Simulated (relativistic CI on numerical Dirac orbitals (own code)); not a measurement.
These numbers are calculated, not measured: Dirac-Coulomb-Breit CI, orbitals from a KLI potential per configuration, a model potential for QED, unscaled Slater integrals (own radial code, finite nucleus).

Configurations in the expansion (outside the closed core 1s2): 2s², 2s2p, 2p², 2p3s, 2p3p, 2s3s, 2s3p, 2s3d, 2s4s, 2s4p, 2s4d, 2s4f, 2s5s, 2s5p, 3s², 2s5d, 2s5f, 2s5g, 3s3p, 3p². Levels of other configurations are missing.

At this charge energies of transitions that change n are usually good to better than 1 %, and those within a shell (Δn = 0) to a few per cent.

Outline of the computed level scheme of Fm XCVII. Lowest level of each configuration: 2s² ¹S0 at 0.0 eV; 2s2p ³P°0 at 302.6 eV; 2p² ³P0 at 825.1 eV; 2s3s ³S1 at 23035.8 eV; 2s3p ³P°1 at 23165.5 eV; 2p3s ³P°0 at 23396.3 eV; 2p3p ³D1 at 23467.6 eV; 2s3d ³D1 at 25075.8 eV; 2s4s ³S1 at 30774.4 eV.

Some strong electric-dipole decays among the lowest 36 levels: 2s3d ³D2 → 2s2p ³P°1 (6.2e+15 s⁻¹); 2s3d ³D3 → 2s2p ³P°2 (5.7e+15 s⁻¹); 2s3d ¹D2 → 2s2p ¹P°1 (5.1e+15 s⁻¹); 2s3d ³D1 → 2s2p ³P°0 (4.0e+15 s⁻¹); 2p3p ³P0 → 2s2p ³P°1 (3.3e+15 s⁻¹); 2p3p ³P1 → 2s2p ³P°2 (2.7e+15 s⁻¹); 2p3p ³D1 → 2s2p ³P°1 (2.1e+15 s⁻¹); 2s3p ³P°1 → 2s² ¹S0 (2.1e+15 s⁻¹).

LS names give the leading component of a level, which can be under half, so a name can repeat, a term be missing and a line seem to break the LS rules.

Time and hardware: the calculation behind this took 3.7 s (wall time) on one thread (processor not recorded).
